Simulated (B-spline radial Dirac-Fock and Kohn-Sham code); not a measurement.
X-ray scattering factor of Fr²⁷⁺

System: Fr²⁷⁺, configuration [Kr] 4d10 4f14.

These are calculated numbers from a radial atomic solver; the model is Dirac-Fock densities. f₀ is the Fourier transform of the spherical electron density, S the Waller-Hartree incoherent function, and s = sin θ/λ.

| s (Å⁻¹) | f₀ | S |
| --- | --- | --- |
| 0 | 60.000 | 0.000 |
| 0.05 | 59.895 | 0.075 |
| 0.1 | 59.580 | 0.300 |
| 0.15 | 59.062 | 0.667 |
| 0.2 | 58.348 | 1.170 |
| 0.25 | 57.448 | 1.797 |
| 0.3 | 56.377 | 2.534 |
| 0.35 | 55.151 | 3.367 |
| 0.4 | 53.786 | 4.280 |
| 0.45 | 52.302 | 5.258 |
| 0.5 | 50.718 | 6.284 |
| 0.6 | 47.330 | 8.428 |
| 0.7 | 43.782 | 10.616 |
| 0.8 | 40.218 | 12.776 |
| 0.9 | 36.760 | 14.866 |
| 1 | 33.505 | 16.860 |
| 1.1 | 30.517 | 18.753 |
| 1.2 | 27.838 | 20.546 |
| 1.4 | 23.440 | 23.867 |
| 1.6 | 20.223 | 26.898 |
| 1.8 | 17.936 | 29.689 |
| 2 | 16.296 | 32.259 |
| 2.5 | 13.560 | 37.689 |
| 3 | 11.385 | 41.734 |
| 3.5 | 9.405 | 44.709 |
| 4 | 7.769 | 46.981 |
| 5 | 5.739 | 50.281 |
| 6 | 4.775 | 52.565 |

f₀ starts at the number of electrons, 60, and has fallen to half at s ≈ 1.12 Å⁻¹. The sum of ⟨r²⟩ over the electrons is 5.723 bohr².
